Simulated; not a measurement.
Results of a calculation; reference values are marked as such.
Question: Valence configurations of neutral dubnium (all share [Rn]). Level of theory: Dirac Kohn-Sham, PBE, spin-unpolarised, spherical densities, finite nucleus; open shells are shared between the two j in proportion to 2j + 1; Fermi nuclear charge, rms radius 5.96 fm (estimated from 0.836 A^(1/3) + 0.57 fm) (a radial shooting solver on a logarithmic mesh with Libxc functionals). Order these by energy: 5f13.5 6d3.5 7s2; 5f14 6d3 7s2; 5f14 6d2 7s2 7p1; 5f13 6d4 7s2; 5f14 6d4 7s1; 5f12 6d5 7s2; 5f13.5 6d3 7s2 7p0.5; 5f10 6d7 7s2; 5f14 6d2 7s1 7p2; 5f14 6d1 7s2 7p2.

Answer: From the lowest, in eV above it: 5f14 6d3 7s2 0.000; 5f14 6d2 7s2 7p1 2.152; 5f14 6d4 7s1 3.484; 5f14 6d1 7s2 7p2 5.506; 5f14 6d2 7s1 7p2 7.986; 5f13.5 6d3.5 7s2 10.552; 5f13.5 6d3 7s2 7p0.5 11.709; 5f13 6d4 7s2 22.189; 5f12 6d5 7s2 48.748; 5f10 6d7 7s2 115.22. NIST lists [Rn] 5f14 6d3 7s2 as the ground configuration; this level of theory agrees among the configurations tried. The energies are those of spherical spin-averaged densities, not of single terms.

Run times: 10 timed runs behind this needed 0.27 to 0.31 s of wall time each (median 0.29 s), on one thread (processor not recorded).
